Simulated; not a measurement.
Gas-phase electronic energies from the program, PBE0-D4/def2-TZVP geometries. CCSD(T)/CBS is the MP2 limit (def2-TZVPP, def2-QZVPP) plus CCSD(T) − MP2 in def2-TZVPP, frozen cores. This one scheme is used for every species. Functionals use def2-TZVPP. For Ge outer-core shells are correlated without core-valence functions, which leaves a few kJ/mol of doubt a bond. Scalar relativity is left out up to krypton. Each species was taken in one conformer, which may not be the lowest.

`[CH3][GeH2][CH2]Cl` + `C=N` → `C=[N][GeH2][CH3]` + `CCl`  (ligand exchange at a Ge–C bond)

(1) Is it downhill or uphill in electronic energy at CCSD(T)/CBS, and by how much? (An estimate is asked.)

(2) What do these levels give: PBE0-D4, ωB97X-V, ωB97M-V, PBE, r2SCAN, PBE0, MP2/def2-TZVPP, CCSD(T)/def2-TZVPP, HF/def2-QZVPP, HF/CBS(def2), MP2/CBS(def2), CCSD/CBS(def2)? (Estimate.)

Largest T1 diagnostic among the species: 0.012.

## Answers

(1) The calculation gave: Downhill: ΔE = -19.1 kJ/mol.

(2) Computed: PBE0-D4 -19.9, ωB97X-V -21.6, ωB97M-V -19.9, PBE -21.6, r2SCAN -23.4, PBE0 -21.3, MP2/def2-TZVPP -22.0, CCSD(T)/def2-TZVPP -19.9, HF/def2-QZVPP -32.6, HF/CBS(def2) -32.7, MP2/CBS(def2) -21.2, CCSD/CBS(def2) -19.5 kJ/mol.

In def2-TZVPP, CCSD(T) changes the Hartree–Fock value by +12.0 kJ/mol (the triples alone add +0.4 kJ/mol) and MP2 changes it by +9.9 kJ/mol.

Wall times of runs on species here (5 to 11 atoms): PBE0-D4/def2-TZVPP single point (4 runs), 0.8 to 5.5 s each on 2 to 4 threads; MP2/def2-QZVPP single point (2 runs), 16 to 38 s each on 4 threads. They ran on Arm Neoverse V1 or Intel Xeon 6975P-C (where recorded). Some hosts were shared, so the times are rough. The program was a development build.
